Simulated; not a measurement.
Input (wB97M-V/def2-TZVPD):

Input:
```yaml
crystal:
  periodic: [false, false, false]
  atoms:
    - {symbol: In, position_ang: [-0.00000000, -0.00000000, -1.75533115]}
    - {symbol: I, position_ang: [0.00000000, 0.00000000, 1.62285333]}
basis:
  gaussian:
    orbitals: def2-TZVPD
hamiltonian:
  xc: {name: wB97M-V}
total_charge: 1
magnetization: {spin_polarized: true, initial_magnetization: 1}
output: {forces: true}
```

Output:

```
Functional definition: wB97M-V
integrals: 0.06 GiB planned
921 factors; their error is unknown
integrals: 0.09 GiB planned
245 factors; integrals over basis functions are off by at most 6.4e-5 eV
mean field: 0.81 GiB planned
mean field evaluation 1: about -13260.6361 eV, gradient 2.2e1 eV
mean field evaluation 2: about -13260.5905 eV, gradient 2.9e1 eV
mean field evaluation 4: about -13266.0122 eV, gradient 2.2e0 eV
mean field evaluation 8: about -13266.1055 eV, gradient 1.5e-1 eV
mean field evaluation 16: about -13266.2781 eV, gradient 2.9e-3 eV
mean field evaluation 32: about -13266.5693 eV, gradient 9.4e-2 eV
mean field -13266.56950473 eV, -487.5374368951 hartree, gradient 3.0e-6 eV, S^2 0.752882; 4 other end points of the search recorded, 0 dependent functions left out
the calculation of the forces begins
reference -13266.56954669 eV, -487.5374384371 hartree; 23, 22 occupied and 92, 93 virtual orbitals, 921 factors
Total energy: -13266.56954669 eV, -487.5374384371 hartree
Atom 0 at    -0.000000    -0.000000    -1.755331 Å, force     0.000000    -0.000000     0.018363 eV/Å
Atom 1 at     0.000000     0.000000     1.622853 Å, force     0.000000    -0.000000    -0.018363 eV/Å
Dipole moment:    -0.000000     0.000000    -0.981268 e Å
```
